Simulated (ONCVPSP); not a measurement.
Bi: ONCV pseudisation with LDA (Perdew-Wang 92), fully relativistic reference atom.

* Element: Bi
* Generator: ONCVPSP 4.0.1
* Type: optimised norm-conserving Vanderbilt (ONCV)
* Functional: LDA (Perdew-Wang 92)
* Relativity: fully relativistic
* Frozen core: [Xe] 4f14
* Valence charge: 15
* Reference configuration: 5d10 6s2 6p1 (charge +2)
* Partial waves: 6s: rc 1.60 bohr, ncon 4, nbas 8, qcut 3.9 1/bohr, 1 projector; 6p: rc 2.00 bohr, ncon 3, nbas 7, qcut 3.8 1/bohr, 2 projectors, debl 0.7 Ha; 5d: rc 1.85 bohr, ncon 4, nbas 8, qcut 7.3 1/bohr, 2 projectors, debl 1.2 Ha
* Local potential: polynomial inside 1.30 bohr (lpopt 5, dvloc0 4 Ha)
* Core correction: Teter function, fcfact 2.5, rcfact 1.7

Open shells are filled in proportion to 2j + 1.

(1) Is a potential produced?

## Answers

(1) No. ONCVPSP 4.0.1 stopped with "ERROR pspot: first pseudo wave function has node, program will stop": the optimised pseudo-wave of the first projector has a node, so the radial equation cannot be inverted for a potential. It happened in the s channel.

The ONCVPSP run behind this lasted 0.27 s of wall time on one thread (processor not recorded).
